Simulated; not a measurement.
Values are calculated unless marked as measured or tabulated.
Valence configurations of Po. Code: a radial shooting solver on a logarithmic mesh with Libxc functionals. Model: scalar-relativistic Kohn-Sham, BLYP, spin-polarised, spherical densities, point nucleus; open shells are filled with parallel spins first (spin-orbit coupling, left out, can overturn this in heavy ions). Energies are relative to [Hg] 6p4; eigenvalues in eV for spin up.

| valence | E (eV) | moment (Bohr magnetons) | e(4f) | e(5d) | e(6p) | e(6s) |
|---|---|---|---|---|---|---|
| [Hg] 6p4 | 0.000 | 2 | -172.80 | -32.992 | -5.859 | -17.136 |
| [Xe] 4f14 5d10 6s1 6p5 | 11.454 | 2 | -174.57 | -34.681 | -6.512 | -18.266 |
| [Xe] 4f14 5d10 6p6 | 23.811 | 0 | -176.26 | -36.047 | -6.684 | - |
| [Xe] 4f14 5d9 6s2 6p5 | 29.381 | 2 | -179.29 | -37.905 | -6.707 | -19.023 |
| [Xe] 4f14 5d8 6s2 6p6 | 61.747 | 2 | -185.78 | -42.736 | -7.486 | -20.786 |
| [Xe] 4f13.5 5d10 6s2 6p4.5 | 86.251 | 2 | -183.50 | -36.259 | -6.301 | -18.153 |
| [Xe] 4f13.5 5d9.5 6s2 6p5 | 101.86 | 2 | -186.78 | -38.733 | -6.714 | -19.082 |
| [Xe] 4f13.5 5d9.5 6s1 6p6 | 114.26 | 2 | -188.48 | -40.330 | -7.317 | -20.125 |
| [Xe] 4f13.5 5d8.5 6s2 6p6 | 135.35 | 2 | -193.33 | -43.621 | -7.494 | -20.853 |
| [Xe] 4f12.5 5d9.5 6s2 6p6 | 291.21 | 2 | -208.69 | -45.388 | -7.509 | -20.981 |

NIST lists [Hg] 6p4 as the ground configuration; this level of theory agrees among the configurations tried. The energies are those of spherical high-spin densities, not of single terms.

Cost: 10 timed runs behind this took 0.4 to 0.44 s of wall time each (median 0.42 s), on one thread (processor not recorded).
